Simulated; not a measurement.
Born–Oppenheimer molecular dynamics of CH4Cl2OSi (9 atoms, charge 0, multiplicity 1). It starts from a rough guess of a transition structure, not a stationary point.

Computed with an electronic-structure code, UKS BHLYP/6-31G.

```
ensemble                      : NVE (velocity Verlet)
time step                     : 0.5 fs
steps asked                   : 120
starting velocities drawn for : 600 K
seed                          : 15185
```

Frames 0.5 fs apart, positions in Å.

Velocities at 15.0 fs (Å/ps):

```
Si 10.54 16.44 10.99
C -17.59 -6.23 1.27
O 22.57 1.17 -11.87
H -104.65 -104.44 -108.08
Cl -4.36 -0.03 -5.44
Cl -5.35 -6.46 5.50
H -5.13 -10.32 -25.75
H -10.28 -29.59 -6.17
H 19.42 -29.70 4.99
```

```xyz
9
Properties=species:S:1:pos:R:3 time_fs=15.0 energy_less_start_eV=-3.157 T=4064
Si -0.440 -0.703 -0.385
C 0.177 0.762 0.537
O 1.180 -0.987 -1.263
H 2.138 -0.976 -1.130
Cl -2.006 -0.253 -1.768
Cl -1.295 -2.281 0.872
H -0.267 1.304 1.381
H 0.480 1.415 -0.278
H 1.133 0.317 0.749
9
Properties=species:S:1:pos:R:3 time_fs=15.5 energy_less_start_eV=-2.982 T=3869
Si -0.434 -0.695 -0.379
C 0.169 0.759 0.538
O 1.191 -0.986 -1.269
H 2.085 -1.028 -1.183
Cl -2.008 -0.253 -1.771
Cl -1.298 -2.285 0.874
H -0.269 1.299 1.367
H 0.475 1.401 -0.281
H 1.143 0.302 0.753
9
Properties=species:S:1:pos:R:3 time_fs=16.0 energy_less_start_eV=-2.553 T=3419
Si -0.429 -0.687 -0.374
C 0.160 0.756 0.539
O 1.201 -0.986 -1.275
H 2.040 -1.081 -1.234
Cl -2.010 -0.253 -1.774
Cl -1.300 -2.288 0.877
H -0.272 1.292 1.353
H 0.468 1.389 -0.284
H 1.153 0.289 0.759
9
Properties=species:S:1:pos:R:3 time_fs=16.5 energy_less_start_eV=-2.201 T=3059
Si -0.423 -0.679 -0.368
C 0.152 0.753 0.539
O 1.209 -0.985 -1.281
H 2.017 -1.137 -1.283
Cl -2.012 -0.253 -1.776
Cl -1.303 -2.291 0.880
H -0.276 1.284 1.339
H 0.460 1.379 -0.286
H 1.161 0.278 0.768
9
Properties=species:S:1:pos:R:3 time_fs=17.0 energy_less_start_eV=-2.255 T=3101
Si -0.417 -0.671 -0.363
C 0.145 0.750 0.540
O 1.214 -0.983 -1.286
H 2.021 -1.200 -1.331
Cl -2.014 -0.253 -1.779
Cl -1.306 -2.294 0.882
H -0.282 1.277 1.327
H 0.452 1.370 -0.289
H 1.167 0.270 0.779
9
Properties=species:S:1:pos:R:3 time_fs=17.5 energy_less_start_eV=-2.518 T=3363
Si -0.411 -0.664 -0.359
C 0.139 0.747 0.540
O 1.218 -0.982 -1.292
H 2.048 -1.269 -1.379
Cl -2.017 -0.253 -1.782
Cl -1.308 -2.297 0.885
H -0.290 1.272 1.318
H 0.444 1.364 -0.291
H 1.169 0.265 0.791
9
Properties=species:S:1:pos:R:3 time_fs=18.0 energy_less_start_eV=-2.621 T=3474
Si -0.405 -0.656 -0.354
C 0.133 0.743 0.540
O 1.220 -0.980 -1.296
H 2.086 -1.344 -1.427
Cl -2.018 -0.253 -1.785
Cl -1.310 -2.300 0.887
H -0.301 1.267 1.311
H 0.435 1.360 -0.293
H 1.167 0.263 0.805
9
Properties=species:S:1:pos:R:3 time_fs=18.5 energy_less_start_eV=-2.481 T=3329
Si -0.398 -0.649 -0.350
C 0.129 0.740 0.540
O 1.221 -0.977 -1.301
H 2.124 -1.420 -1.474
Cl -2.021 -0.253 -1.788
Cl -1.313 -2.304 0.890
H -0.314 1.264 1.308
H 0.426 1.358 -0.295
H 1.161 0.265 0.819
9
Properties=species:S:1:pos:R:3 time_fs=19.0 energy_less_start_eV=-2.200 T=3027
Si -0.392 -0.643 -0.346
C 0.125 0.736 0.540
O 1.222 -0.975 -1.306
H 2.154 -1.495 -1.519
Cl -2.022 -0.253 -1.790
Cl -1.315 -2.306 0.892
H -0.330 1.263 1.309
H 0.418 1.359 -0.296
H 1.151 0.270 0.835
9
Properties=species:S:1:pos:R:3 time_fs=19.5 energy_less_start_eV=-1.887 T=2685
Si -0.385 -0.637 -0.342
C 0.122 0.733 0.540
O 1.223 -0.973 -1.310
H 2.174 -1.566 -1.561
Cl -2.024 -0.253 -1.793
Cl -1.317 -2.309 0.895
H -0.349 1.263 1.312
H 0.409 1.362 -0.297
H 1.137 0.280 0.851
9
Properties=species:S:1:pos:R:3 time_fs=20.0 energy_less_start_eV=-1.605 T=2376
Si -0.379 -0.631 -0.339
C 0.120 0.729 0.540
O 1.224 -0.970 -1.314
H 2.182 -1.631 -1.599
Cl -2.026 -0.253 -1.796
Cl -1.320 -2.312 0.897
H -0.369 1.263 1.317
H 0.401 1.366 -0.297
H 1.120 0.292 0.868
9
Properties=species:S:1:pos:R:3 time_fs=20.5 energy_less_start_eV=-1.383 T=2131
Si -0.372 -0.626 -0.336
C 0.119 0.727 0.541
O 1.225 -0.969 -1.319
H 2.177 -1.690 -1.633
Cl -2.028 -0.253 -1.798
Cl -1.322 -2.315 0.899
H -0.391 1.264 1.323
H 0.393 1.373 -0.296
H 1.100 0.307 0.885
```

Of the whole run (60 fs, mean temperature of the second half 2797 K): The conserved energy stayed within 3.6 meV per atom of its start (net change -1.8 meV per atom), so there is no drift, though single steps change it by up to 41 meV in the whole system, a sign of fast motions only just resolved. The kinetic energy rose, since the run started high on the potential surface and went downhill. A run of 0.06 ps of so small a system gives no equilibrium averages. The orbitals stay closed-shell, which can raise the energy where a bond breaks towards radicals; this wasn't checked here. Limits of this set-up: no polarisation functions.

The run took 21 min on 1 thread of Arm Neoverse N1, with other jobs on the host, peak memory 0.21 GiB.
